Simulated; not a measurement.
`ClBB[SeH]` + `C[SeH]` → `C[Se]BCl` + `B[SeH]` at 500 K and 1 bar (cleavage of the B–B bond).

Gas-phase electronic energies from the program, PBE0-D4/def2-TZVP geometries. CCSD(T)/CBS is the MP2 limit (def2-TZVPP, def2-QZVPP) plus CCSD(T) − MP2 in def2-TZVPP, frozen cores. For Se outer-core shells are correlated without core-valence functions, which leaves a few kJ/mol of doubt a bond. Scalar relativity is left out up to krypton. Each species was taken in one conformer, which may not be the lowest.

```csv
species,CCSD(T)/CBS energy (Eh),H − E (kJ/mol),S (J/(mol·K))
`ClBB[SeH]`,-2911.90869,128.2,383.7
`C[SeH]`,-2441.15625,142.1,299.3
`C[Se]BCl`,-2925.79549,174.4,387.6
`B[SeH]`,-2427.30556,99.1,288.4
```

H − E and S are ideal-gas, rigid-rotor, harmonic terms from PBE0-D4/def2-TZVP, for one conformer and one mirror image of each species. 1 Eh = 2625.50 kJ/mol, R = 8.31446 J/(mol·K).

**Question.** By hand: ΔE, ΔH, ΔS and ΔG.

**Answer.** ΔE = (-2925.79549) + (-2427.30556) − (-2911.90869) − (-2441.15625) = -0.03611 Eh = -94.8 kJ/mol. Δ(H − E) = 174.4 + 99.1 − 128.2 − 142.1 = 3.2, so ΔH = -91.6 kJ/mol. ΔS = 387.6 + 288.4 − 383.7 − 299.3 = -7.0 J/(mol·K). ΔG = -91.6 − 500 × (-7.0)/1000 = -88.1 kJ/mol.

**Question.** By hand: the equilibrium constant, and the temperature at which ΔG would vanish if ΔH and ΔS stayed fixed.

**Answer.** log₁₀ K = −ΔG/(RT ln 10) = 9.2. ΔG = 0 at ΔH/ΔS = 13086 K, far beyond where these terms or the molecules hold.

The number of gas molecules stays the same, so ΔS is small and ΔH decides. A doubt of 5 kJ/mol in ΔE shifts log₁₀ K by 0.5 here. Other conformers and mirror images would add mixing entropy, several J/(mol·K) or more a flexible species. These are equilibria of isolated gas molecules and say nothing of rates. Largest T1 diagnostic: 0.014 (customary marks: 0.02 for closed shells, 0.045 for open ones).

Wall-clock times of runs on species here (5 to 8 atoms): PBE0-D4/def2-TZVPP single point (4 runs), 1.2 to 2.9 s each on 2 to 4 threads; PBE0-D4/def2-TZVP relaxation (4 runs), 9.5 to 76 s each on 2 to 4 threads; CCSD(T)/def2-TZVPP single point (4 runs), 9.5 to 75 s each on 2 to 4 threads; CCSD(T)/def2-QZVPP single point, 3.2 min on 2 threads. They ran on Arm Neoverse V1 or Arm Neoverse V2 (where recorded). Some hosts were shared with other jobs. The program was a development build.
